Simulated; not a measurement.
A rate constant, worked out

An elementary step of SiH$_{2}$S$_{2}$F$_{2}$, closed shell (SiH₂S₂F₂ ([F][Si]([F])([SH])[SH]) → SiSF₂ ([F][Si]([F])[S]) + H₂S (still joined by a long Si–S bond); Si–S, S–H broken or loosened, S–H formed or tightened). The start structure is the reactant molecule, and the electronic barrier above it is 1.642 eV by CCSD(T) at an estimated basis limit (MP2 extrapolated from triple and quadruple zeta, plus CCSD(T) − MP2 in triple zeta). Program: an electronic-structure code. Basis: def2-TZVPP and def2-QZVPP. Cores are frozen in the correlated methods. Extrapolation: Hartree–Fock as exp(−7.88 √X), correlation as X^−2.97. Harmonic wavenumbers at PBE0-D4/def2-TZVP, in cm⁻¹:

Start: 139, 187, 192, 234, 259, 292, 323, 477, 604, 757, 774, 890, 968, 2711, 2712.

Saddle: 629i, 130, 207, 220, 282, 288, 359, 462, 632, 635, 943, 953, 1072, 1576, 2703.

Question: Work out the transition-state-theory rate constant at 500 K from these numbers alone (harmonic vibrations; rotation, path degeneracy and anharmonicity left out), and the Wigner tunnelling factor. Use 1 cm⁻¹ = 1.2398 × 10⁻⁴ eV and k_B = 8.617 × 10⁻⁵ eV/K.

Answer: Zero-point energies, half the sums: start 11519/2 cm⁻¹ = 0.7141 eV; saddle, real modes only, 10462/2 cm⁻¹ = 0.6486 eV.
Barrier with zero-point energy: 1.642 + 0.6486 − 0.7141 = 1.5765 eV.
k_BT = 0.04309 eV, so the barrier is 36.59 k_BT.
Vibrational partition functions from the zero-point level, ln q = −Σ ln(1 − exp(−hν/k_BT)): start 6.132, saddle 5.177.
k = (k_BT/h) exp(ln q‡ − ln q) exp(−E0/k_BT), with log₁₀(k_BT/h in s⁻¹) = 13.02: log₁₀ k = 13.02 + (-0.955 − 36.59)/2.3026 = -3.29, so k ≈ 5 × 10^(-4) s⁻¹.
Wigner factor: 1 + (hν‡/k_BT)²/24 = 1 + (1.81)²/24 = 1.14. A change of 1 kcal/mol (0.043 eV) in the barrier would change k by a factor of 2.7 at this temperature.

No T1 diagnostic of these runs exceeds 0.014.

Labels in which every atom is bracketed show which atoms are joined, not bond orders.

For scale, one of the runs: CCSD(T)/def2-TZVPP, 216 basis functions, launched by `dft run in.yaml --threads 4 --pin off --events-out ev --progress --plain --max-ram 9574MiB`. Time: 100 s of wall clock on 4 CPU threads of an Intel Xeon; the host was shared. Peak host memory: 3 GiB.
